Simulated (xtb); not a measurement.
methylamine (CH5N), singlet, geometry from GFN2-xTB; GFN2-xTB (xtb).

This input is right and runs as meant.

Input for xtb:
```
$ xtb mol.xyz --gfn 2 --chrg 0 --uhf 0 --json

# file mol.xyz
7

C      0.06015742     0.70059241    -0.00131411
N      0.03966195    -0.75172453     0.00299697
H     -0.93451955     1.16943137    -0.01795391
H     -0.46398692    -1.09295311     0.81518120
H     -0.43905591    -1.09816464    -0.82195807
H      0.58603787     1.04291425     0.88931393
H      0.61294631     1.03728935    -0.87767727
```

It converges to -7.58718 Eh.

Edit:
```diff
-$ xtb mol.xyz --gfn 2 --chrg 0 --uhf 0 --json
+$ xtb mol.xyz --gfn 2 --json
+# file .CHRG
+1
+
```

### Question
What does the program do after this edit?

### Answer
A .CHRG file left from another job sets the charge, as no --chrg was typed. The run ends without an error, but with the wrong result: -7.05916 Eh against -7.58718 Eh for the correct input (331.3 kcal/mol). Signs: gap 12.40 eV in place of 11.55 eV; gradient norm 0.093 Eh/bohr in place of 0.000 Eh/bohr.

Edit:
```diff
 7
-
```

### Question
What does the program do after this edit?

### Answer
The XYZ file lacks its comment line. The program stops before any SCF cycle: `-1- Error: Atom number missmatch in xyz file`.

Edit:
```diff
-$ xtb mol.xyz --gfn 2 --chrg 0 --uhf 0 --json
+$ xtb mol.xyz --gfn 3 --chrg 0 --uhf 0 --json
```

### Question
What does the program do after this edit?

### Answer
--gfn 3 names no method. The program accepts it and gives the same energy as the correct input, -7.58718 Eh, so here the slip does no harm.

Edit:
```diff
 # file mol.xyz
-7
+8
```

### Question
Predict the outcome of the edited job.

### Answer
The first line of the XYZ file counts one atom too many. The program stops before any SCF cycle: `-1- Error: Atom number missmatch in xyz file`.
